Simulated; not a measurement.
Program: an electronic-structure code.

The input (input.yaml):

```yaml
crystal:
  periodic: [false, false, false]
  atoms:
    - { symbol: B, position_ang: [2.361377, -0.820037, -0.636882] }
    - { symbol: C, position_ang: [1.535827, 0.468529, -0.702132] }
    - { symbol: C, position_ang: [0.477841, 0.57141, 0.493193] }
    - { symbol: C, position_ang: [-0.736549, -0.256221, 0.234983] }
    - { symbol: B, position_ang: [-1.490919, 0.099644, -1.022283] }
    - { symbol: C, position_ang: [-1.828257, -0.025207, 1.325783] }
    - { symbol: H, position_ang: [2.812341, -1.014352, 0.451381] }
    - { symbol: H, position_ang: [2.501993, -1.535897, -1.534502] }
    - { symbol: H, position_ang: [2.238764, 1.318855, -0.699696] }
    - { symbol: H, position_ang: [0.992813, 0.522438, -1.64771] }
    - { symbol: H, position_ang: [1.025956, 0.3747, 1.432143] }
    - { symbol: H, position_ang: [0.226518, 1.65112, 0.461935] }
    - { symbol: H, position_ang: [-0.436006, -1.341093, 0.168819] }
    - { symbol: H, position_ang: [-1.290796, 1.109707, -1.584785] }
    - { symbol: H, position_ang: [-2.545841, -0.620511, -1.286218] }
    - { symbol: H, position_ang: [-1.468015, -0.320992, 2.350971] }
    - { symbol: H, position_ang: [-2.761022, -0.506205, 0.987125] }
    - { symbol: H, position_ang: [2.511377, -0.720037, -0.636882] }
basis:
  gaussian: { orbitals: STO-3G }
hamiltonian:
  xc: lda
md:
  timestep: 2.5
  n_steps: 25
  ensemble: nve
  temperature: 300.0
  initial_velocities: maxwell_boltzmann
  seed: 453067
scf:
  lower_state_search: "off"
```

Run as:

```bash
$ dft run input.yaml --threads 1 --pin off --max-ram 2048MiB --backend cpu --events-out ev --progress --plain --runs-dir out
```

Task: What happens when this is run, and what is wrong with the input?

Result: The last atom was typed 0.18 Å from the first. The program accepted the input, but its numbers aren't properties of this system. The run went to its last step.

```
md step     0: t =     0.00 fs  T =   300.0 K  F+E_penalty+E_count = -5365.97783464 eV  E_kin = 0.620448 eV  conserved = -5365.35738665 eV  (33 SCF iters)
md step     1: t =     2.50 fs  T = 11117614.4 K  F+E_penalty+E_count = -5542.31732325 eV  E_kin = 22993.005295 eV  conserved = 17450.68797159 eV  (150 SCF iters)
md step     2: t =     5.00 fs  T = 11117855.8 K  F+E_penalty+E_count = -5543.90741186 eV  E_kin = 22993.504510 eV  conserved = 17449.59709840 eV  (179 SCF iters)
md step     3: t =     7.50 fs  T = 11118675.4 K  F+E_penalty+E_count = -5547.72109681 eV  E_kin = 22995.199463 eV  conserved = 17447.47836657 eV  (59 SCF iters)
md step     4: t =    10.00 fs  T = 11117766.6 K  F+E_penalty+E_count = -5546.80717993 eV  E_kin = 22993.319979 eV  conserved = 17446.51279877 eV  (114 SCF iters)
md step     5: t =    12.50 fs  T = 11117025.4 K  F+E_penalty+E_count = -5544.99444137 eV  E_kin = 22991.787004 eV  conserved = 17446.79256221 eV  (193 SCF iters)
md step     6: t =    15.00 fs  T = 11117823.5 K  F+E_penalty+E_count = -5546.65720967 eV  E_kin = 22993.437678 eV  conserved = 17446.78046808 eV  (60 SCF iters)
md step     7: t =    17.50 fs  T = 11169953.2 K  F+E_penalty+E_count = -5538.74308568 eV  E_kin = 23101.250257 eV  conserved = 17562.50717086 eV  (51 SCF iters)
md step     8: t =    20.00 fs  T = 11314658.6 K  F+E_penalty+E_count = -5538.76366621 eV  E_kin = 23400.524165 eV  conserved = 17861.76049836 eV  (205 SCF iters)
md step     9: t =    22.50 fs  T = 11314498.0 K  F+E_penalty+E_count = -5538.69628516 eV  E_kin = 23400.192055 eV  conserved = 17861.49576972 eV  (79 SCF iters)
md step    10: t =    25.00 fs  T = 11314577.6 K  F+E_penalty+E_count = -5538.93953490 eV  E_kin = 23400.356589 eV  conserved = 17861.41705405 eV  (46 SCF iters)
md step    11: t =    27.50 fs  T = 11314704.6 K  F+E_penalty+E_count = -5539.02764356 eV  E_kin = 23400.619224 eV  conserved = 17861.59158039 eV  (82 SCF iters)
md step    12: t =    30.00 fs  T = 11314813.6 K  F+E_penalty+E_count = -5539.21965375 eV  E_kin = 23400.844691 eV  conserved = 17861.62503722 eV  (30 SCF iters)
md step    13: t =    32.50 fs  T = 11314802.3 K  F+E_penalty+E_count = -5538.89139905 eV  E_kin = 23400.821360 eV  conserved = 17861.92996045 eV  (36 SCF iters)
md step    14: t =    35.00 fs  T = 11314835.7 K  F+E_penalty+E_count = -5538.66804512 eV  E_kin = 23400.890437 eV  conserved = 17862.22239164 eV  (96 SCF iters)
md step    15: t =    37.50 fs  T = 11314810.8 K  F+E_penalty+E_count = -5538.26999789 eV  E_kin = 23400.838888 eV  conserved = 17862.56889046 eV  (36 SCF iters)
md step    16: t =    40.00 fs  T = 11315080.9 K  F+E_penalty+E_count = -5538.78651887 eV  E_kin = 23401.397598 eV  conserved = 17862.61107916 eV  (40 SCF iters)
md step    17: t =    42.50 fs  T = 11314778.5 K  F+E_penalty+E_count = -5538.12799709 eV  E_kin = 23400.772148 eV  conserved = 17862.64415092 eV  (40 SCF iters)
md step    18: t =    45.00 fs  T = 11315068.0 K  F+E_penalty+E_count = -5538.83521091 eV  E_kin = 23401.370849 eV  conserved = 17862.53563778 eV  (42 SCF iters)
md step    19: t =    47.50 fs  T = 11314856.3 K  F+E_penalty+E_count = -5538.23140089 eV  E_kin = 23400.932966 eV  conserved = 17862.70156523 eV  (119 SCF iters)
md step    20: t =    50.00 fs  T = 11315190.8 K  F+E_penalty+E_count = -5539.41745725 eV  E_kin = 23401.624770 eV  conserved = 17862.20731248 eV  (69 SCF iters)
md step    21: t =    52.50 fs  T = 11315080.0 K  F+E_penalty+E_count = -5539.07121464 eV  E_kin = 23401.395656 eV  conserved = 17862.32444168 eV  (61 SCF iters)
md step    22: t =    55.00 fs  T = 11315056.3 K  F+E_penalty+E_count = -5538.60406625 eV  E_kin = 23401.346542 eV  conserved = 17862.74247562 eV  (44 SCF iters)
md step    23: t =    57.50 fs  T = 11315365.3 K  F+E_penalty+E_count = -5539.63797760 eV  E_kin = 23401.985698 eV  conserved = 17862.34772047 eV  (42 SCF iters)
md step    24: t =    60.00 fs  T = 11314987.5 K  F+E_penalty+E_count = -5537.45832358 eV  E_kin = 23401.204449 eV  conserved = 17863.74612590 eV  (42 SCF iters)
md step    25: t =    62.50 fs  T = 11315778.1 K  F+E_penalty+E_count = -5538.26861474 eV  E_kin = 23402.839450 eV  conserved = 17864.57083479 eV  (70 SCF iters)
Total energy: -5538.26866741 eV, -203.5276195539 hartree
Atom 0 at   -94.625269   -65.771337    -0.425002 Å, force     0.000017     0.000007     0.000001 eV/Å
Atom 1 at     1.474901     0.559725    -0.590775 Å, force    -2.603156     2.049328    -0.278628 eV/Å
Atom 2 at     0.662334     0.730388     0.645420 Å, force    -1.294826     0.227168     0.614023 eV/Å
Atom 3 at    -0.486128    -0.268692     0.245579 Å, force    -1.240489     0.750327    -0.887108 eV/Å
Atom 4 at    -1.974339     0.114240    -0.538780 Å, force     3.147841     4.146842    -5.976689 eV/Å
Atom 5 at    -2.192460    -0.088884     0.848631 Å, force     1.215168     1.249935     5.578671 eV/Å
Atom 6 at     2.330831   -76.353422   -53.590957 Å, force    -0.000015     0.000003     0.000005 eV/Å
Atom 7 at     5.585141    70.407961    47.628745 Å, force    -0.000002    -0.000004     0.000005 eV/Å
Atom 8 at     2.153721    -0.236690    -0.794575 Å, force     0.866978    -1.145997    -0.136038 eV/Å
Atom 9 at     1.299077     1.378860    -1.358446 Å, force     0.308179    -1.362958     0.535421 eV/Å
Atom 10 at     1.090686     0.428877     1.633318 Å, force     0.143348     0.668179    -0.330369 eV/Å
Atom 11 at     0.210714     1.787827     0.579223 Å, force     0.760470    -1.501617     0.952720 eV/Å
Atom 12 at    -0.164606    -1.239583    -0.073851 Å, force     0.580017    -1.398155     0.398140 eV/Å
Atom 13 at    -1.098450     1.336063    -0.977099 Å, force    -3.507327    -3.013943     0.979443 eV/Å
Atom 14 at    -2.547537    -0.564273    -1.397350 Å, force     1.189746     0.989675     1.039542 eV/Å
Atom 15 at    -2.009501     0.608468     1.856974 Å, force    -0.747972    -1.996146    -3.219689 eV/Å
Atom 16 at    -2.855804    -0.989962     1.015760 Å, force     1.182022     0.337354     0.730548 eV/Å
Atom 17 at  1044.986320   696.674575    -1.098050 Å, force    -0.000000     0.000000     0.000001 eV/Å
Dipole moment:   -87.202997   -58.180589     0.630866 e Å
```

Timing: the LDA/STO-3G dynamics run behind this (18 atoms in its input) took 61 s of wall time on one thread of Arm Neoverse V2, with a peak memory of 0.093 GiB. The host was shared, and the program was a development build.
